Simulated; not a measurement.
C3H5N2 (SMILES c1c[nH+]c[nH]1), charge +1, singlet, at a GFN2-xTB geometry; B3LYP/STO-3G run with an electronic-structure code.

A correct input:

Here is a job for the program.
Input:
```yaml
crystal:
  periodic: [false, false, false]
  atoms:
    - {symbol: C, position_ang: [0.07946949, -1.16478802, 0.15022502]}
    - {symbol: C, position_ang: [-1.06491945, -0.48299871, -0.13517729]}
    - {symbol: N, position_ang: [-0.72641908, 0.83310058, -0.22788158]}
    - {symbol: C, position_ang: [0.57646470, 0.96391590, -0.00880256]}
    - {symbol: N, position_ang: [1.07945663, -0.24278080, 0.22249073]}
    - {symbol: H, position_ang: [0.23989741, -2.21329489, 0.30144170]}
    - {symbol: H, position_ang: [-2.06571621, -0.83968609, -0.27356162]}
    - {symbol: H, position_ang: [-1.36987193, 1.58809832, -0.43172569]}
    - {symbol: H, position_ang: [1.12767963, 1.88561125, -0.01721956]}
    - {symbol: H, position_ang: [2.05065977, -0.44974202, 0.42133012]}
basis:
  gaussian:
    orbitals: STO-3G
hamiltonian:
  xc: b3lyp
total_charge: 1
```

It converges to -223.75492 Eh.

Edit:
```diff
 crystal:
-  periodic: [false, false, false]
   atoms:
```

Problem. What does the program do after this edit?

Solution. periodic was left out. The program stops before any SCF cycle: `Error: YAML parse error: error: line 2 column 3: crystal: missing field 'lattice' (a structure is typed as 'lattice' and 'atoms', a molecule's as 'atoms' in Å alone, or read from a run's directory, 'checkpoint')`.

Edit:
```diff
 total_charge: 1
+kpoints:
+  mp_grid: {grid: [1, 1, 1]}
```

Problem. What happens when this is run?

Solution. A plane-wave key was typed in a Gaussian-basis run. The program stops before any SCF cycle: `Error: invalid value for 'basis.gaussian': such a run doesn't read kpoints; remove what it names`.

Edit:
Input:
```diff
 hamiltonian:
-  xc: b3lyp
+  xc: b3llyp
 total_charge: 1
```

Problem. Predict the outcome of the edited job.

Solution. The functional is misspelt as b3llyp. The program stops before any SCF cycle: `Error: YAML parse error: error: line 18 column 7: hamiltonian.xc: unknown variant 'b3llyp', expected one of 'lda', 'lda-pw', 'pw92', 'pbe', 'pbesol', 'rpbe', 'revpbe', 'blyp', 'pbe0', 'revpbe0', 'b3lyp', 'b3lyp5', 'hse06', 'wpbeh', 'hiss', 'lc_wpbe', 'cam_b3ly`.

Edit:
Input:
```diff
   gaussian:
-    orbitals: STO-3G
+  orbitals: STO-3G
 hamiltonian:
```

Problem. Predict the outcome of the edited job.

Solution. The block under gaussian lost its indent. The program stops before any SCF cycle: `Error: YAML parse error: error: line 15 column 11: 'gaussian:' is empty; name the basis at 'orbitals', or remove the key`.
